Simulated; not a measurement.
A geometry optimisation was started from the structure below. BH2Cl, start shape: trigonal planar.

```xyz
4

B      0.0899     0.1557     0.0000
H      1.2551     0.1557     0.0000
H     -0.4927     1.1648     0.0000
Cl    -0.8524    -1.4763     0.0000
```
Charge 0, spin multiplicity 1.

**Question.** What does the optimisation end at, by frozen-core CCSD(T)/def2-TZVP, restricted?

**Answer.** After 5 energy evaluations the energy has fallen by 22.35 kJ/mol and the intended bonds are there, in a shape that is trigonal planar. The end point (C2v): minimum.

Final geometry:
```xyz
4

B      0.0778     0.1348     0.0000
H      1.2664     0.0951     0.0000
H     -0.5509     1.1443     0.0000
Cl    -0.7935    -1.3743     0.0000
```

Bonds are judged by distance (1.2 times the sum of covalent radii, 1.32 for bridging hydrogen, 1.5 where pieces are held stiffly; atoms across a flat four-ring of two O, N, S or halogen bridges, and doubly bridged s-block atoms, are not joined).
